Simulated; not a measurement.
Consider the cleavage of the Si–Sn bond: `[CH3][AlH][SnH2][SiH3]` + `OB(S)S` → `[SiH3]OB(S)S` + `[CH3][AlH][SnH3]`.

Isolated molecules relaxed with PBE0-D4/def2-TZVP; ΔE leaves out vibrations. CCSD(T)/CBS is the MP2 limit (def2-TZVPP, def2-QZVPP) plus CCSD(T) − MP2 in def2-TZVPP, frozen cores. This one scheme is used for every species. DFT in def2-TZVPP. B3LYP here is the variant with VWN-RPA as its local correlation; programs differ in this. def2 core potentials past Kr. For Sn outer-core shells are correlated without core-valence functions, which leaves a few kJ/mol of doubt a bond. Each species was taken in one conformer, which may not be the lowest.

| species | B3LYP-D4 energy (Eh) |
| --- | --- |
| `[CH3][AlH][SnH2][SiH3]` | -789.90943 |
| `OB(S)S` | -898.49347 |
| `[SiH3]OB(S)S` | -1189.25948 |
| `[CH3][AlH][SnH3]` | -499.16592 |

Work out ΔE.

ΔE = (-1189.25948) + (-499.16592) − (-789.90943) − (-898.49347) = -0.02250 Eh = -59.1 kJ/mol. CCSD(T)/CBS gives -53.7 kJ/mol.

Largest T1 diagnostic among the species: 0.013.

In def2-TZVPP, CCSD(T) changes the Hartree–Fock value by +21.9 kJ/mol (the triples alone add +2.7 kJ/mol) and MP2 changes it by +21.3 kJ/mol. From PBE to PBE0 (25 % exact exchange), in def2-TZVPP and without D4, ΔE moves by −5.8 kJ/mol.

Wall-clock times of runs on species here (7 to 13 atoms): PBE0-D4/def2-TZVPP single point (4 runs), 2.5 to 7.5 s each on 2 to 4 threads; PBE0-D4/def2-TZVP vibrational analysis, 2.6 min on 2 threads. They ran on various AMD EPYC and Arm Neoverse processors. The hosts were shared, so the times are rough. The program was a development build.
